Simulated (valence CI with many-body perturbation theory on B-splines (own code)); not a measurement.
The numbers below are computed, except where a source is named.
**Ds⁴⁷⁺: input, log and results**

Level of theory: configuration interaction combined with many-body perturbation theory (CI+MBPT): three valence electrons over a frozen Dirac-Fock core [Kr] 4d10 4f14, a basis of 6 s, 6 p, 5 d, 3 f, 1 g functions for each j, with the one-electron correlation potential Σ1 (screened to all orders), the two-electron term Σ2, the three-electron term Σ3, Breit, model QED; selected single and double excitations, second order for the rest, scaled by the run's own slope (own B-spline code, finite nucleus).

Command, and the settings that its task file holds:

```sh
python run_cv.py task.json out
```

```
atom Ds  Z=110  mass_number=282  rms_radius_fm=6.0522
core [Kr] 4d10 4f14
valence 5s2 5p1
avg = 1
basis = S
breit = 1
cap = 10000
capref = 1200
cscale = 1
de = 0.0
dress = 0
ecut = 138.89
eps = 2e-08
extrap = 1
h = 0.27
hh = 1
l2 = 3
lcore = 6
maxit = 60
n2 = 5
natural = 1
nlev = 21
nno = [3, 3, 3, 2, 1]
nroot = 26
nsp = [3, 3, 2, 1, 0]
pt2 = 1
qed = 1
rpa = 1
s1 = 1
s2 = 1
s3 = 1
screen = 1
tol = 2e-05
whole = 1
```

It took 29 s on 1 thread of Arm Neoverse V2, on a shared host.

Log. The first blocks belong to the next ion, which gives the ionisation energy. Fields: 2J, parity (1 odd), roots, reference size, generating configurations, candidates as configurations/state functions, variational space P, stored matrix elements, Davidson steps; e2 is the range of second-order energies in hartree. The first line gives the box (bohr), its intervals, the orbitals and the steps of their self-consistent field. Window is the range of levels sought, series limit the energy at which the first omitted orbital would enter, core excitation an estimate of the first excitation out of the core, left out the lowest levels not solved, and shifts from estimates the range by which levels moved from their first estimate, all in cm⁻¹.

```
rmax 3.1 intervals 56 orbitals 36 references ['5s2 5p', '5s 5p2', '5s2 5d', '5s2 5f', '5s 5p 5d'] scf 3 t 1.0
2J=0 par=0 roots 2 ref 15 generators 2 cand 92/92 P 107/107 nnz 0 it 0
   second order: generators 4 cand 0/0 e2 -0.00000 -0.00000
reference levels 244, estimated 14, window 2973833 1/cm; series limit 6936675, core excitation 3717291
2J=1 par=1 roots 2 ref 25 generators 3 cand 437/632 P 557/822 nnz 0 it 0
2J=1 par=1 roots 2 ref 25 generators 7 cand 813/1225 P 656/962 nnz 0 it 0
   second order: generators 9 cand 714/1085 e2 -0.00000 -0.00000
2J=1 par=0 roots 2 ref 22 generators 3 cand 178/245 P 564/823 nnz 0 it 0
2J=1 par=0 roots 2 ref 22 generators 6 cand 600/892 P 668/962 nnz 0 it 0
   second order: generators 9 cand 666/1018 e2 -0.00000 -0.00000
2J=3 par=1 roots 2 ref 39 generators 4 cand 693/1538 P 766/1463 nnz 0 it 3
2J=3 par=1 roots 2 ref 39 generators 7 cand 609/1377 P 845/1644 nnz 0 it 4
   second order: generators 9 cand 530/1196 e2 -0.00000 -0.00000
2J=3 par=0 roots 3 ref 31 generators 4 cand 476/952 P 751/1460 nnz 0 it 3
2J=3 par=0 roots 3 ref 31 generators 9 cand 865/1959 P 857/1679 nnz 0 it 4
   second order: generators 13 cand 959/2197 e2 -0.00000 -0.00000
2J=5 par=0 roots 2 ref 29 generators 4 cand 562/1328 P 669/1371 nnz 0 it 3
2J=5 par=0 roots 2 ref 29 generators 9 cand 1187/3069 P 796/1640 nnz 0 it 4
   second order: generators 13 cand 1060/2800 e2 -0.00000 -0.00000
left out: unestimated 4439629, estimated 4057762, shifts from estimates -7 to 1
operators 4.3
```

The Davidson iterations converged. The settings are bad on purpose, so the numbers may not be properties of the ion.

The last digits are not significant, and no measured levels were compared; by estimate large intervals hold to a few tenths of a per cent, small ones and those within an open d or f shell to about a per cent. The list stops below the first excitations out of the core. The start configuration was taken from a lighter ion of the sequence.

- Valence energy: -253.8101 hartree
- Ionisation energy: 2182.3 eV
- Reference configurations for the orbitals: 5s2 5p, 5s 5p2, 5s2 5d, 5s2 5f, 5s 5p 5d
- Radial orbitals: 36
- Box radius: 3.111 bohr
- Largest variational space: 1679
- Lowest levels: (5s^2 5p1/2) J=1/2 0.00, (5s 5p1/2^2) J=1/2 108.48, (5s^2 5p3/2) J=3/2 242.41, (5s 5p1/2 5p3/2) J=3/2 [a] 338.73, (5s 5p1/2 5p3/2) J=5/2 346.35, (5s 5p1/2 5p3/2) J=3/2 [b] 355.42, (5s 5p1/2 5p3/2) J=1/2 356.05 eV

Levels are named by their leading jj configuration (3d3/2^4 stands for four electrons in 3d with j = 3/2), which in mixed levels can hold well under half, so a name can repeat and another be missing. Letters in brackets count levels of one name in rising energy.
